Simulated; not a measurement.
The numbers below are computed, except where a source is named.
Bk2+, 95 electrons, occupied as [Rn] 5f9. Code: a radial shooting solver on a logarithmic mesh with Libxc functionals. Model: Dirac Kohn-Sham, Slater X-alpha with alpha = 0.741, spin-unpolarised, spherical densities, finite nucleus; open shells are shared between the two j in proportion to 2j + 1; Fermi nuclear charge, rms radius 5.82 fm (estimated from 0.836 A^(1/3) + 0.57 fm).

Normalised radial functions P(r) = r R(r) (large component), r in bohr:

| r | 6s1/2 | 6p1/2 | 6p3/2 |
|---|---|---|---|
| 0.001447 | 0.0984 | 0.0206 | 0.0028 |
| 0.002247 | 0.1209 | 0.0309 | 0.0062 |
| 0.003517 | 0.1386 | 0.0476 | 0.0134 |
| 0.005461 | 0.1391 | 0.0731 | 0.0277 |
| 0.00848 | 0.1043 | 0.1103 | 0.0541 |
| 0.01317 | 0.0160 | 0.1556 | 0.0960 |
| 0.02061 | -0.1190 | 0.1870 | 0.1464 |
| 0.032 | -0.2095 | 0.1473 | 0.1622 |
| 0.04968 | -0.1006 | -0.0210 | 0.0688 |
| 0.07776 | 0.2085 | -0.2354 | -0.1436 |
| 0.1207 | 0.2255 | -0.1464 | -0.2036 |
| 0.1875 | -0.2857 | 0.2817 | 0.1358 |
| 0.2911 | -0.2160 | 0.1809 | 0.2743 |
| 0.4556 | 0.5564 | -0.4844 | -0.3057 |
| 0.7075 | -0.0197 | -0.0792 | -0.2965 |
| 1.098 | -1.0142 | 0.8704 | 0.5927 |
| 1.719 | -0.7097 | 0.7959 | 0.8591 |
| 2.67 | -0.1573 | 0.2574 | 0.4055 |
| 4.145 | -0.0093 | 0.0274 | 0.0698 |

6s1/2: eigenvalue -68.282 eV, 5 radial nodes at r = 0.0140, 0.0582, 0.150, 0.328, 0.703 bohr, <r> = 1.33 bohr, 90 % of the charge inside 1.89 bohr. 6p1/2: eigenvalue -47.302 eV, 4 radial nodes at r = 0.0477, 0.142, 0.328, 0.731 bohr, <r> = 1.48 bohr, 90 % of the charge inside 2.14 bohr. 6p3/2: eigenvalue -34.911 eV, 4 radial nodes at r = 0.0583, 0.163, 0.371, 0.829 bohr, <r> = 1.74 bohr, 90 % of the charge inside 2.53 bohr.

Cost: the calculation behind this needed 0.21 s of wall time on one thread (processor not recorded).
